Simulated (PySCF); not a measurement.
F$_{2}$OTa (SMILES [O]=[Ta]([F])[F]), doublet, geometry from GFN2-xTB (such geometries of metal compounds can be far from the true shape) (the multiplicity is a formal guess) (core potentials on Ta).

Here is a job for PySCF.
```python
from pyscf import gto, scf, dft

mol = gto.M(
    atom='''
Ta    0.004497   -0.001483   -0.000897
O     1.614449   -0.532308   -0.322242
F    -0.661223   -0.435282    1.640112
F    -0.810314    0.920470   -1.346395
''',
    basis='def2-svp',
    ecp={'Ta': 'def2-svp'},
    charge=0,
    spin=1,
    verbose=4,
)

mf = dft.UKS(mol)
mf.xc = 'r2scan'
mf.kernel()
```

What does this run give for the Mulliken (on the basis functions themselves) charges in atom order, nuclear repulsion energy, HOMO energy, total energy, dipole moment?


The Mulliken (on the basis functions themselves) charges in atom order is Ta1 0.96, O2 -0.34, F3 -0.31, F4 -0.31 and the nuclear repulsion energy comes out as 138.2132 Eh. The HOMO energy is -6.33 eV and the total energy is -331.7891 Eh. The dipole moment is 2.21 D.

These values belong to the state on which the SCF converged, which isn't shown to be the lowest.
